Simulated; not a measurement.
Molecule: CH5O3Si, charge 0, multiplicity 2. It need not be the lowest isomer of its formula. 
Coordinates optimised at B3LYP-D3(BJ)/def2-TZVP:
```
Si
O 1 1.6388
H 2 0.9609 1 117.35
O 1 1.6429 2 108.61 3 42.96
H 4 0.9606 1 116.66 2 -141.78
O 1 1.6507 2 113.93 3 -71.92
H 6 0.9602 1 117.80 2 -67.11
C 1 1.8299 2 105.11 3 165.82
H 8 1.0834 1 122.58 2 -9.41
H 8 1.0842 9 114.95 1 177.98
```
Charge 0, spin multiplicity 2.

Computed values are from the program. Valence correlation only, unless marked. UHF or UKS for open shells. No spin-orbit coupling. Non-relativistic. CBS marks a two-point X^-3 extrapolation of the correlation energy; Hartree-Fock from the larger set. [CCSD(T)-MP2]/basis is that difference in the basis named.

Q: What is the atomisation energy De at RI-MP2/CBS(cc-pV(T+d)Z,cc-pV(Q+d)Z)+[CCSD(T)-MP2]/cc-pV(T+d)Z?

A: 3998.7 kJ/mol.

Q: What is the T1 diagnostic at CCSD/cc-pV(T+d)Z?

A: 0.011.

Q: What is the dipole moment at CCSD(T)/aug-cc-pV(D+d)Z?

A: 1.33 D.

Q: What is the total energy at RI-MP2/CBS(cc-pV(T+d)Z,cc-pV(Q+d)Z)+[CCSD(T)-MP2]/cc-pV(T+d)Z?

A: -555.7693 Eh.
